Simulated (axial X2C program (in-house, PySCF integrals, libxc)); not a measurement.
Which molecule has these constants?

Calculated with an in-house relativistic program for diatomic molecules, spin-free (one-electron X2C) or two-component (2c: spin–orbit coupling with atomic mean-field Coulomb and Gaunt terms, which also bring small scalar terms), in Dyall basis sets with cores contracted in-house; open shells are unrestricted.

A two-component CCSD(T) calculation in a Dyall 3-zeta basis gave Re = 1.962 Å, ωe = 1506.5 cm⁻¹, De = 1.83 eV, Ω = 0.

Which molecule is it?
A. RgH
B. TsH
C. FlH
D. FrH
E. RaH

B. The others have FlH 2.009 Å and 901.2 cm⁻¹ (Ω = 1/2); RgH 1.525 Å and 2687.8 cm⁻¹ (Ω = 0); FrH 2.541 Å and 895.0 cm⁻¹ (Ω = 0); RaH 2.345 Å and 1100.2 cm⁻¹ (Ω = 1/2).

Frozen shells (counts by l): TsH Ts 6s5p3d2f, H none, 18 electrons correlated; FlH Fl 6s5p3d2f, H none, 15 electrons correlated; RgH Rg 6s5p3d2f, H none, 12 electrons correlated; FrH Fr 5s4p3d1f, H none, 10 electrons correlated; RaH Ra 5s4p3d1f, H none, 11 electrons correlated. Coupled cluster in natural virtuals with an MP2 remainder. Where the outer core of a metal is frozen, bonds come out longer and ionisation energies lower.

Each entry is the lowest single determinant of a limited PBE0 search at one distance. De goes to single-determinant-based atoms at the same level (for ions the charge split of lowest energy) and is withheld (n/a) where an atom does not fit its ground term or J level. Main or longest-lived isotopes. One determinant is a doubtful description, or other states lie close, for FlH; these need not be ground states, and all values refer to the states named.

Time and hardware: 5 timed runs behind this (inputs of 2 atoms) took 22 s to 3 min of wall time each (median 81 s), on one thread of various AMD EPYC, Arm Neoverse and Intel Xeon processors. The hosts were shared with other jobs.
